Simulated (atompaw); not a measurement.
## Building the PAW (atompaw) potential for cerium (Ce) (PBE, scalar-relativistic).

atompaw 4.2.0.5 input, output lines left out:

```
Ce 58
GGA-PBE scalarrelativistic loggrid 2001 logderivrange -5 5 251
6 6 5 4 0 0
6 1 0
5 2 1
4 3 1
0 0 0
c
c
c
c
v
v
c
c
c
v
v
c
c
v
v
3
2.85 2.35 2.75 2.25
n
n
y
0.4
n
y
0.1
n
custom rrkj vanderbiltortho sinc
bessel
2.60
2.85
2.50
2.85
2.85
2.50
1.10
1.10
```

Results:

| Item | Value |
| --- | --- |
| Cutoffs needed | 100 Ry and 160 Ry (the cutoffs (Ry, on a coarse ladder) from which the occupation-weighted sum of valence levels, in a spherical-Bessel basis at the reference potential, stays within 10 and 1 mRy of its value at 400 Ry) |
| Ghost test | no extra level below or beside the all-electron valence levels (s, p, d, f tested) (spherical-Bessel basis up to 400 Ry, 20 bohr box) |
| Lowest eigenvalue of the overlap operator | 0.10 (p channel) |
| Overlap eigenvalues printed by atompaw (projector basis) | 0.0747, 0.081, 0.139, 1.06, 10.2, 31, 53.1, 78.5 |
| Share of each valence orbital outside the PAW sphere | 5s 1 %, 6s 87 %, 5p 5 %, 6p 96 %, 5d 45 %, 4f 2 % |

Generation and tests took about 9 s on one core of a shared server CPU.
